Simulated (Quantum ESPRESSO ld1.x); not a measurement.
ld1.x (Quantum ESPRESSO 7.5) input

```
 &input
    zed=89.0,
    iswitch=1,
    rel=1,
    dft='PZ',
    config='[Rn] 7s0 5f0',
    verbosity='high',
    prefix='ld1',
    max_out_wfc=37,
    file_charge='ld1.rho',
 /
```

Output (excerpt):

```
     Program LD1 v.7.5 starts

     --------------------------- All-electron run ----------------------------

     scalar relativistic calculation

     atomic number is 89.00
     dft =PZ   lsd =0 sic =0 latt =0  beta=0.20 tr2=1.0E-14
     Exchange-correlation= PZ
                           (   1   1   0   0   0   0   0)
     mesh =2137 r(mesh) =  99.42103 a.u. xmin = -8.00 dx = 0.00800
     1 Ry =  13.60569312 eV, c = 137.03599908

     n l     nl                  e(Ry)          e(Ha)          e(eV)
     1 0     1S 1( 2.00)   -7869.225166082   -3934.612583041-107066.2627255
     2 0     2S 1( 2.00)   -1454.141587810    -727.070793905 -19784.6042011
     2 1     2P 1( 6.00)   -1221.276918876    -610.638459438 -16616.3189764
     3 0     3S 1( 2.00)    -363.814714665    -181.907357332  -4949.9513614
     3 1     3P 1( 6.00)    -298.641762956    -149.320881478  -4063.2281805
     4 0     4S 1( 2.00)     -91.557941329     -45.778970665  -1245.7092527
     4 1     4P 1( 6.00)     -70.247406974     -35.123703487   -955.7646620
     3 2     3D 1(10.00)    -239.265106331    -119.632553166  -3255.3676118
     5 0     5S 1( 2.00)     -20.944802510     -10.472401255   -284.9685555
     5 1     5P 1( 6.00)     -14.491920755      -7.245960377   -197.1726265
     4 2     4D 1(10.00)     -47.860257503     -23.930128751   -651.1719764
     6 0     6S 1( 2.00)      -4.593921632      -2.296960816    -62.5034880
     5 2     5D 1(10.00)      -7.511012272      -3.755506136   -102.1925280
     4 3     4F 1(14.00)     -23.757230834     -11.878615417   -323.2335922
     6 1     6P 1( 6.00)      -3.047224027      -1.523612014    -41.4595950
     7 0     7S 1( 0.00)      -1.505396532      -0.752698266    -20.4819632
     5 3     5F 1( 0.00)      -1.557488668      -0.778744334    -21.1907129

     final scf error:  9.4E-15 reached in  24 iterations

     Etot =  -51379.058552 Ry,  -25689.529276 Ha, -699047.703602 eV

     Ekin =   59683.873404 Ry,   29841.936702 Ha,  812040.465931 eV
     Encl = -129328.681284 Ry,  -64664.340642 Ha,-1759606.349552 eV
     Eh   =   19128.212258 Ry,    9564.106129 Ha,  260252.585973 eV
     Exc  =    -862.462930 Ry,    -431.231465 Ha,  -11734.405955 eV
```

Run on one thread of a shared host, so times are rough (Intel(R) Xeon(R) Processor @ 2.60GHz): 0.64 s of CPU time, 1.4 s wall, 24 iterations on 2137 mesh points.
